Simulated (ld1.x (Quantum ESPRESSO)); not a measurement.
# Cu: RRKJ pseudisation with LDA (PZ), scalar-relativistic reference atom.

```
Element                 : copper (Cu)
Generator               : ld1.x (Quantum ESPRESSO) 7.5
Type                    : norm-conserving RRKJ (Kleinman–Bylander form)
Functional              : LDA (PZ)
Relativity              : scalar-relativistic
Frozen core             : [Ne]
Valence charge          : 19
Reference configuration : 3s2 3p6 3d10 4s1 4p0
Partial waves           : 3p (bound): rc 1.10 bohr; 3d (bound): rc 1.60 bohr; 4f channel at 0.05 Ry: rc 1.30 bohr; 3s (bound): rc 0.75 bohr
Local potential         : the s channel
Core correction         : Bessel-smoothed model core inside 0.55 bohr
```

Occupied shells without a wave of their own: 4s. They enter only through the test configuration that unscreens the potential, and ld1.x also counts them in the model core charge.

All-electron outer shells of the reference configuration (LDA (PZ), scalar-relativistic, ld1.x):

```csv
shell,level (eV),outermost node (bohr),outermost maximum (bohr)
2s,-1060.41,0.07,0.20
2p,-916.44,–,0.16
3s,-114.15,0.29,0.61
3p,-72.03,0.26,0.62
3d,-5.32,–,0.60
4s,-4.87,0.89,2.24
4p,-0.79,0.98,3.52
```

Calculated quality:

- Cutoffs needed: 260 Ry and over 300 Ry (the cutoffs (Ry, on a coarse ladder) from which the occupation-weighted sum of valence levels, in a spherical-Bessel basis at the reference potential, stays within 10 and 1 mRy of its value at 400 Ry)
- Ghost test: no extra level below or beside the all-electron valence levels (p, d, f, s tested) (spherical-Bessel basis up to 400 Ry, 20 bohr box)
- Largest excitation error: -710 meV (all-electron minus pseudo) for 3s2 3p6 3d8 4s0 4p0, out of 7 test configurations

ld1.x takes every shell without a wave as core, so the model core holds the 4s electrons as well and exchange and correlation see them twice. This cancels in the reference configuration, but the file is broken for other ones, and its errors say nothing about a proper core correction.

Generation and tests took about 3.2 s on one core of a shared server CPU.
